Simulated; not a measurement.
H3O2PSi (`OP1O[SiH2]1`). The species carries charge 0 and has multiplicity 1.

Z-matrix (Å, degrees):
```
P
O 1 1.594
Si 1 2.485 2 45.7
O 1 1.610 2 104.8 3 -100.4
H 1 1.617 2 89.8 3 -3.7
H 3 1.532 1 90.4 2 100.2
H 4 0.966 1 115.0 2 23.3
```

Question: List the harmonic frequencies (cm⁻¹, unscaled) at PBE0-D4/def2-TZVP. (Estimate.)

Answer: The calculation gave: 143, 312, 348, 410, 579, 584, 790, 834, 851, 922, 996, 1251, 1615, 1990, 3796.

Question: Is this a minimum?

Answer: Yes, all 15 modes are real.

Question: Give the ideal-gas thermochemistry at 298.15 K and 1 bar (rigid rotor, harmonic oscillator; point group C1, symmetry number 1).

Answer: Zero-point energy 92.2 kJ/mol; H(298) − E = 108.4 kJ/mol; entropy 305.8 J/(mol·K), of which translation 165.5, rotation 106.7, vibration 33.5; G(298) − E = 17.2 kJ/mol.

Question: Rotational constants (cm⁻¹)?

Answer: 0.385, 0.1042, 0.09886.

Wall times of runs on this molecule (7 atoms): PBE0-D4/def2-TZVP relaxation, 31 s; PBE0-D4/def2-TZVP vibrational analysis, 87 s. They ran on 2 threads of Arm Neoverse V1. The hosts were shared with other jobs. The program was a development build.
